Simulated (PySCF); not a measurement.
Order these species by their calculated properties.

Species are written as SMILES; each is one conformer at its optimised geometry, gas phase (atoms past krypton carry core potentials, spin–orbit coupling is left out); the electronic structure was computed with PySCF and density fitting.

Dipoles, sizes and rotational constants follow the conformer. The torsions of the flexible species, by atom-mapped SMILES:
- `[CH2:1]=[CH:2][CH2:3][C@@H:4]([F:5])[C:6](=[O:7])[NH:8][CH3:9]`: C1–C2–C3–C4 122°, C2–C3–C4–F5 63°, C3–C4–C6–O7 55°, C4–C6–N8–C9 180°
- `[F:1][C:2]([F:3])([F:4])[C:5]([F:6])([F:7])[F:8]`: F1–C2–C5–F6 -60°
- `[F:1][C:2]([F:3])([F:4])[CH:5]([GeH3:6])[GeH3:7]`: F1–C2–C5–Ge6 -63°

(1) Rank by HOMO–LUMO gap, lowest first (wB97X-D/def2-SVPD at PBE0-D3(BJ)/def2-SVP geometries).
A. `FC(F)(F)C(F)(F)F`
B. `C=CC[C@@H](F)C(=O)NC`
C. `[CH3][SnH2][Si](C)(C)C`
D. `C=[CH][AlH2]`
E. `Cn1ccnc1F`

(2) Give the two extremes of that set in kcal/mol.

(3) Rank by lowest singlet excitation, lowest first (TDDFT wB97X-D/def2-SVPD at PBE0-D3(BJ)/def2-SVP geometries).
A. `n1c(F)n(cc1)C`
B. `[H][Si]([H])(C)I`
C. `FC(F)(F)C(F)(F)F`
D. `C=[CH][AlH2]`
E. `[H][Sn]([H])([CH3])[Si](C)(C)C`
F. `C=CC[C@@H](F)C(=O)NC`

(4) Rank by lowest triplet excitation (Tamm–Dancoff), highest first (TDA wB97X-D/def2-SVPD at PBE0-D3(BJ)/def2-SVP geometries).
A. `C=CC[C@@H](F)C(=O)NC`
B. `FC(F)(F)C(F)(F)F`
C. `[H][Si]([H])(C)I`
D. `[H][Sn]([H])([CH3])[Si](C)(C)C`
E. `C=[CH][AlH2]`

(5) Rank by smallest rotational constant, lowest first (PBE0-D3(BJ)/def2-SVP).
A. `C=CC[C@@H](F)C(=O)NC`
B. `[H][Si]([H])(C)I`
C. `FC(F)(F)[CH]([GeH3])[GeH3]`
D. `CN1C=CN=C1F`

(6) Rank by electronic spatial extent ⟨r²⟩ about the centre of nuclear charge, highest first (wB97X-D/def2-SVPD at PBE0-D3(BJ)/def2-SVP geometries).
A. `c1cn(C)c(F)n1`
B. `C=[CH][AlH2]`
C. `C=CC[C@@H](F)C(=O)NC`
D. `FC(F)(F)C(F)(F)F`

(7) Rank by dipole moment, lowest first (wB97X-D/def2-SVPD at PBE0-D3(BJ)/def2-SVP geometries).
A. `Cn1ccnc1F`
B. `C=[CH][AlH2]`
C. `[H][Si]([H])(C)I`
D. `FC(F)(F)C(F)(F)F`
E. `C=CC[C@@H](F)C(=O)NC`

Answers

(1) D (10.02 eV), C (10.39 eV), E (10.56 eV), B (11.31 eV), A (15.88 eV).

(2) `C=[CH][AlH2]`: 231 kcal/mol; `FC(F)(F)C(F)(F)F`: 366 kcal/mol.

(3) D (5.08 eV), B (5.71 eV), F (5.92 eV), E (6.40 eV), A (6.54 eV), C (11.72 eV).

(4) B (11.02 eV), D (5.80 eV), C (5.29 eV), A (4.49 eV), E (4.07 eV).

(5) C (0.592 GHz), A (0.696 GHz), B (1.710 GHz), D (1.884 GHz).

(6) C (1635 bohr²), D (705 bohr²), A (628 bohr²), B (300 bohr²).

(7) D (0.00 D), B (0.84 D), C (2.00 D), E (2.24 D), A (4.29 D).

Wall times: TDDFT wB97X-D/def2-SVPD (6 runs, 8 to 20 atoms), 16 s to 8.7 min each; PBE0-D3(BJ)/def2-SVP geometry optimisation (4 runs, 8 to 19 atoms), 11 s to 3.9 min each. They ran on one thread of various AMD EPYC and Arm Neoverse processors (where recorded). This isn't a like-for-like benchmark. Some hosts were shared with other jobs.
